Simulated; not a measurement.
All-electron atom: Ar XI in [He] 2s2 2p4 (the NIST ground configuration).

All-electron calculation, non-relativistic Kohn-Sham, r2SCAN, spin-polarised, spherical densities, point nucleus; open shells are filled with parallel spins first; meta-GGA in the generalised Kohn-Sham scheme. Program: a radial shooting solver on a logarithmic mesh with Libxc functionals.

Energy parts (Ry):
| part | energy |
|---|---|
| total | -946.14528 |
| kinetic | 945.60126 |
| electron-nucleus | -2063.51194 |
| Hartree | 217.02352 |
| exchange-correlation | -45.25812 |

Orbitals (lengths in bohr, moments of r in powers of bohr; r(90%) holds 90 % of the orbital's charge):
1s up: occ. 1; eigenvalue (Ry) -254.2262; <1/r> 17.56; <r> 0.08609; r(90%) 0.154
1s down: occ. 1; eigenvalue (Ry) -253.6724; <1/r> 17.59; <r> 0.08588; r(90%) 0.153
2s up: occ. 1; eigenvalue (Ry) -42.82902; <1/r> 3.763; <r> 0.3915; r(90%) 0.604
2s down: occ. 1; eigenvalue (Ry) -41.89674; <1/r> 3.715; <r> 0.3951; r(90%) 0.610
2p up: occ. 3; eigenvalue (Ry) -38.54303; <1/r> 3.684; <r> 0.3466; r(90%) 0.565
2p down: occ. 1; eigenvalue (Ry) -37.37907; <1/r> 3.644; <r> 0.3513; r(90%) 0.574

The highest occupied level is 2p down at -508.57 eV. The electron density at the nucleus is 3856 e/bohr^3. The density falls to 0.001 e/bohr^3 at r = 1.21 bohr. Spin moment in Bohr magnetons: 2. For comparison, the ionisation energy in NIST's Atomic Spectra Database is 540 eV (semi-empirical). In exact Kohn-Sham theory the highest level is minus the ionisation energy, but local and semilocal functionals leave it too shallow, through self-interaction and a potential that decays too fast; potentials with the right tail come closer. The spin density at the nucleus is -0.790 e/bohr^3 (1s -5.788, 2s 4.998), a Fermi contact field of -41.4 T. Virial ratio -V/T = 2.00058. Summed over all electrons, <r^2> = 0.9747 bohr^2, which gives a Langevin (diamagnetic) susceptibility term of -0.772 x 10^-6 cm^3/mol.

Cost: the run behind this needed 0.06 s (wall time) on one thread (processor not recorded).
